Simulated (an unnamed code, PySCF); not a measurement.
Torsion H5–O1–B2–Se4 in BClH2OSe (SMILES OB(Cl)[SeH]); at each angle all else is relaxed with GFN2-xTB, and the levels are single points there.
Geometry at 180° (charge 0, multiplicity 1):
```tsv
atom	x (Å)	y (Å)	z (Å)
O	-0.8708	-0.6681	-0.4473
B	-0.6548	0.5546	0.0296
Cl	-1.5273	1.2228	1.3752
Se	0.7066	1.5978	-0.8531
H	-1.5359	-1.2309	-0.0471
H	1.0483	0.5881	-1.8166
```
Energies count from the point at 180°.

Frozen-core correlation. Filled d and f shells under p-block atoms count as core. CBS: X⁻³ extrapolation of the correlation energy, Hartree–Fock from the larger set.

Run with the unnamed code; PySCF for M06-2X.

Energies in kcal/mol.

```json
[
 {"dihedral (°)": "0", "PBE/def2-TZVPP": "1.13", "M06-2X/def2-TZVPP": "1.27", "wB97X-V/def2-TZVPP": "1.38", "MP2/def2-QZVPP": "1.28", "MP2/CBS(def2-TZVPP, def2-QZVPP) + ΔCCSD(T)/def2-TZVPP": "1.23"},
 {"dihedral (°)": "30", "PBE/def2-TZVPP": "2.71", "M06-2X/def2-TZVPP": "2.91", "wB97X-V/def2-TZVPP": "3.08", "MP2/def2-QZVPP": "3.01", "MP2/CBS(def2-TZVPP, def2-QZVPP) + ΔCCSD(T)/def2-TZVPP": "2.94"},
 {"dihedral (°)": "60", "PBE/def2-TZVPP": "6.51", "M06-2X/def2-TZVPP": "6.78", "wB97X-V/def2-TZVPP": "7.11", "MP2/def2-QZVPP": "7.14", "MP2/CBS(def2-TZVPP, def2-QZVPP) + ΔCCSD(T)/def2-TZVPP": "7.05"},
 {"dihedral (°)": "90", "PBE/def2-TZVPP": "8.95", "M06-2X/def2-TZVPP": "9.11", "wB97X-V/def2-TZVPP": "9.58", "MP2/def2-QZVPP": "9.81", "MP2/CBS(def2-TZVPP, def2-QZVPP) + ΔCCSD(T)/def2-TZVPP": "9.68"},
 {"dihedral (°)": "120", "PBE/def2-TZVPP": "6.13", "M06-2X/def2-TZVPP": "6.25", "wB97X-V/def2-TZVPP": "6.55", "MP2/def2-QZVPP": "6.74", "MP2/CBS(def2-TZVPP, def2-QZVPP) + ΔCCSD(T)/def2-TZVPP": "6.63"},
 {"dihedral (°)": "150", "PBE/def2-TZVPP": "1.84", "M06-2X/def2-TZVPP": "1.89", "wB97X-V/def2-TZVPP": "1.97", "MP2/def2-QZVPP": "2.03", "MP2/CBS(def2-TZVPP, def2-QZVPP) + ΔCCSD(T)/def2-TZVPP": "1.99"},
 {"dihedral (°)": "180", "PBE/def2-TZVPP": "0.00", "M06-2X/def2-TZVPP": "0.00", "wB97X-V/def2-TZVPP": "0.00", "MP2/def2-QZVPP": "0.00", "MP2/CBS(def2-TZVPP, def2-QZVPP) + ΔCCSD(T)/def2-TZVPP": "0.00"},
 {"dihedral (°)": "210", "PBE/def2-TZVPP": "1.84", "M06-2X/def2-TZVPP": "1.89", "wB97X-V/def2-TZVPP": "1.97", "MP2/def2-QZVPP": "2.03", "MP2/CBS(def2-TZVPP, def2-QZVPP) + ΔCCSD(T)/def2-TZVPP": "1.99"},
 {"dihedral (°)": "240", "PBE/def2-TZVPP": "6.13", "M06-2X/def2-TZVPP": "6.25", "wB97X-V/def2-TZVPP": "6.55", "MP2/def2-QZVPP": "6.75", "MP2/CBS(def2-TZVPP, def2-QZVPP) + ΔCCSD(T)/def2-TZVPP": "6.63"},
 {"dihedral (°)": "270", "PBE/def2-TZVPP": "8.95", "M06-2X/def2-TZVPP": "9.11", "wB97X-V/def2-TZVPP": "9.58", "MP2/def2-QZVPP": "9.80", "MP2/CBS(def2-TZVPP, def2-QZVPP) + ΔCCSD(T)/def2-TZVPP": "9.68"},
 {"dihedral (°)": "300", "PBE/def2-TZVPP": "6.50", "M06-2X/def2-TZVPP": "6.77", "wB97X-V/def2-TZVPP": "7.11", "MP2/def2-QZVPP": "7.14", "MP2/CBS(def2-TZVPP, def2-QZVPP) + ΔCCSD(T)/def2-TZVPP": "7.04"},
 {"dihedral (°)": "330", "PBE/def2-TZVPP": "2.72", "M06-2X/def2-TZVPP": "2.92", "wB97X-V/def2-TZVPP": "3.09", "MP2/def2-QZVPP": "3.01", "MP2/CBS(def2-TZVPP, def2-QZVPP) + ΔCCSD(T)/def2-TZVPP": "2.95"}
]
```
